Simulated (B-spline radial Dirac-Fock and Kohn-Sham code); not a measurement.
X-ray lines that fill the 3d3/2 vacancy in Ac⁺

System: Ac⁺, configuration [Rn] 7s2.

Level of theory: independent-particle rates on relativistic LDA orbitals of the hole state (multipoles up to L = 3, Coulomb Auger matrix elements, transition energies from Dirac-Fock); an atomic code on a B-spline grid.

```csv
line,multipole,energy (eV),rate (s⁻¹),share (%)
M4-N2,E1,2250.5,8.59e+12,3.96
M4-N3,E1,2441.7,7.99e+11,0.369
M4-N6,E1,3055.1,2.05e+14,94.5
M4-O2,E1,3153.5,1.90e+12,0.879
M4-O3,E1,3196.0,1.78e+11,0.0821
M4-P2,E1,3350.3,3.40e+11,0.157
```

The listed lines hold 100.0 % of the radiative rate. The radiative width is 0.143 eV in the length form and 0.144 eV in the velocity form; the two differ because the transition energies are not eigenvalue differences of the potential that gave the orbitals.

Values without a named source are computed, but for edge energies of neutral atoms, which are taken from tables.
